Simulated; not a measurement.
cis-WO2(acac)2 (C₁₀H₁₄O₆W). Charge 0, multiplicity 1. Geometry PBE-D4/def2-SVP; atoms count from 1.

```xyz
31

W     0.674   -0.406    1.781
O     0.179    0.296    3.284
O     1.901   -1.551    2.207
O    -0.726    0.933    0.660
C    -0.530    2.003    0.004
C    -1.740    2.627   -0.647
C     0.748    2.620   -0.125
C     1.908    2.120    0.473
C     3.228    2.824    0.341
O     1.962    1.030    1.183
H    -1.494    3.513   -1.261
H    -2.250    1.867   -1.273
H    -2.461    2.921    0.143
H     0.828    3.546   -0.708
H     3.157    3.749   -0.260
H     3.965    2.135   -0.121
H     3.615    3.068    1.352
O    -0.892   -1.675    1.646
C    -1.456   -2.393    0.718
C    -2.644   -3.178    1.197
C    -1.025   -2.453   -0.610
C     0.115   -1.751   -1.098
C     0.531   -1.898   -2.541
O     0.832   -0.995   -0.372
H    -3.103   -3.784    0.395
H    -2.331   -3.841    2.030
H    -3.398   -2.481    1.616
H    -1.588   -3.089   -1.305
H    -0.176   -2.503   -3.137
H     1.535   -2.369   -2.578
H     0.638   -0.891   -2.994
```

In the def2 sets W takes a core potential; there is no spin–orbit coupling. Single mean-field runs in def2-TZVP are fitted with def2-universal-jkfit.

Q: Estimate the Mulliken populations of the heavy atoms from the PBE0/def2-TZVP orbitals of the program.

A: 
```json
{"atom": "W1", "charge (e)": "1.35", "d electrons": "3.40"}
{"atom": "O2", "charge (e)": "-0.45", "d electrons": "–"}
{"atom": "O3", "charge (e)": "-0.45", "d electrons": "–"}
{"atom": "O4", "charge (e)": "-0.45", "d electrons": "–"}
{"atom": "C5", "charge (e)": "0.43", "d electrons": "–"}
{"atom": "C6", "charge (e)": "-0.39", "d electrons": "–"}
{"atom": "C7", "charge (e)": "-0.44", "d electrons": "–"}
{"atom": "C8", "charge (e)": "0.39", "d electrons": "–"}
{"atom": "C9", "charge (e)": "-0.38", "d electrons": "–"}
{"atom": "O10", "charge (e)": "-0.40", "d electrons": "–"}
{"atom": "O18", "charge (e)": "-0.40", "d electrons": "–"}
{"atom": "C19", "charge (e)": "0.39", "d electrons": "–"}
{"atom": "C20", "charge (e)": "-0.38", "d electrons": "–"}
{"atom": "C21", "charge (e)": "-0.44", "d electrons": "–"}
{"atom": "C22", "charge (e)": "0.43", "d electrons": "–"}
{"atom": "C23", "charge (e)": "-0.39", "d electrons": "–"}
{"atom": "O24", "charge (e)": "-0.45", "d electrons": "–"}
```
Mulliken values and Mayer orders depend strongly on the basis.

Q: And the Mayer bond orders between bonded heavy atoms (over 0.3)?

A: W1–O2 2.11 (1.73 Å); W1–O3 2.11 (1.73 Å); W1–O4 0.40 (2.24 Å); W1–O10 0.71 (2.02 Å); W1–O18 0.71 (2.02 Å); W1–O24 0.40 (2.24 Å); O4–C5 1.50 (1.27 Å); C5–C6 0.97 (1.51 Å); C5–C7 1.30 (1.43 Å); C7–C8 1.49 (1.40 Å); C8–C9 0.98 (1.50 Å); C8–O10 1.32 (1.30 Å); O18–C19 1.32 (1.30 Å); C19–C20 0.98 (1.50 Å); C19–C21 1.49 (1.40 Å); C21–C22 1.30 (1.43 Å); C22–C23 0.97 (1.51 Å); C22–O24 1.50 (1.27 Å).
